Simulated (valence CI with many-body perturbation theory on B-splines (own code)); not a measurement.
**Fr16+: calculated level list**

Level of theory: configuration interaction combined with many-body perturbation theory (CI+MBPT): three valence electrons over a frozen Dirac-Fock core [Xe] 4f14, a basis of 9 s, 9 p, 10 d, 8 f, 5 g, 3 h, 1 i functions for each j, with the one-electron correlation potential Σ1 (screened to all orders), the two-electron term Σ2, the three-electron term Σ3, Breit, model QED; selected single and double excitations, second order for the rest (own B-spline code, finite nucleus).

No measured spectrum was set against this ion. As an estimate, terms of the open shell hold to 2 to 4 % of their energy, and close levels can change places. The list stops below the first excitations out of the core. Only levels of the ground parity were solved; by the run's estimate the other parity begins above the list, which can be wrong where configurations are misplaced.

Levels 1 to 19 of 19, with energies above the lowest level, (5d3/2^3) J=3/2. "Leading %" is the weight of the configuration and term that name the level; weights of strongly mixed levels are sums over their largest components and can fall short. In the jj column 3d3/2^4 stands for four electrons in 3d with j = 3/2. Lifetimes count E1, E2, E3, M1 and M2 decay at the calculated energies, and are blank where another channel may lead or the interval is too uncertain; long ones can be off by a factor of two.

| No. | Configuration | Term | J | E (eV) | Leading % | Lifetime | Second component | Leading jj |
| --- | --- | --- | --- | --- | --- | --- | --- | --- |
| 1 | 5d³ | ⁴F | 3/2 | 0.000 | 56 |  | 32 % 5d³ ²D | 5d3/2^3 (94 %) |
| 2 | 5d³ | ⁴F | 5/2 | 5.047 | 87 | 531 μs | 12 % 5d³ ²D | 5d3/2^2 5d5/2 (97 %) |
| 3 | 5d³ | ⁴P | 3/2 | 6.300 | 41 | 616 μs | 30 % 5d³ ²P | 5d3/2^2 5d5/2 (96 %) |
| 4 | 5d³ | ⁴F | 7/2 | 6.797 | 46 | 19.1 ms | 42 % 5d³ ²G | 5d3/2^2 5d5/2 (90 %) |
| 5 | 5d³ | ²G | 9/2 | 7.091 | 42 | 8.65 s | 40 % 5d³ ²H | 5d3/2^2 5d5/2 (97 %) |
| 6 | 5d³ | ⁴P | 1/2 | 7.184 | 62 | 1.64 ms | 38 % 5d³ ²P | 5d3/2^2 5d5/2 (99 %) |
| 7 | 5d³ | ⁴P | 5/2 | 10.671 | 57 | 1.79 ms | 26 % 5d³ ²D | 5d3/2^2 5d5/2 (79 %) |
| 8 | 5d³ | ⁴F | 7/2 | 11.952 | 53 | 244 μs | 44 % 5d³ ²G | 5d3/2 5d5/2^2 (94 %) |
| 9 | 5d³ | ⁴F | 9/2 | 12.648 | 53 | 431 μs | 44 % 5d³ ²H | 5d3/2 5d5/2^2 (93 %) |
| 10 | 5d³ | ⁴P | 3/2 | 13.523 | 41 | 179 μs | 40 % 5d³ ²D | 5d3/2 5d5/2^2 (98 %) |
| 11 | 5d³ | ²P | 1/2 | 13.998 | 62 | 295 μs | 38 % 5d³ ⁴P | 5d3/2 5d5/2^2 (99 %) |
| 12 | 5d³ | ²H | 11/2 | 14.481 | 100 | 948 μs |  | 5d3/2 5d5/2^2 (100 %) |
| 13 | 5d³ | ²D | 5/2 | 14.683 | 51 | 411 μs | 22 % 5d³ ²F | 5d3/2 5d5/2^2 (80 %) |
| 14 | 5d³ | ²D | 5/2 | 15.669 | 44 | 555 μs | 41 % 5d³ ²F | 5d3/2 5d5/2^2 (95 %) |
| 15 | 5d³ | ²F | 7/2 | 16.102 | 85 | 685 μs | 14 % 5d³ ²G | 5d3/2 5d5/2^2 (96 %) |
| 16 | 5d³ | ²D | 3/2 | 18.940 | 54 | 237 μs | 36 % 5d³ ²P | 5d3/2 5d5/2^2 (71 %) |
| 17 | 5d³ | ²G | 9/2 | 19.390 | 55 | 186 μs | 29 % 5d³ ⁴F | 5d5/2^3 (96 %) |
| 18 | 5d³ | ²D | 3/2 | 22.244 | 70 | 178 μs | 21 % 5d³ ²P | 5d5/2^3 (72 %) |
| 19 | 5d³ | ²D | 5/2 | 23.970 | 66 | 117 μs | 21 % 5d³ ²F | 5d5/2^3 (90 %) |

The ionisation energy to 5d² ³F2 of the next ion comes out as 350.08 eV (NIST: 349 ± 3 eV (theoretical)). All 19 levels together are meant to be complete up to 64.308 eV.

Run time: the run behind this needed 82 s (wall time) on one thread of Arm Neoverse V2. The host was shared, so the time is rough.
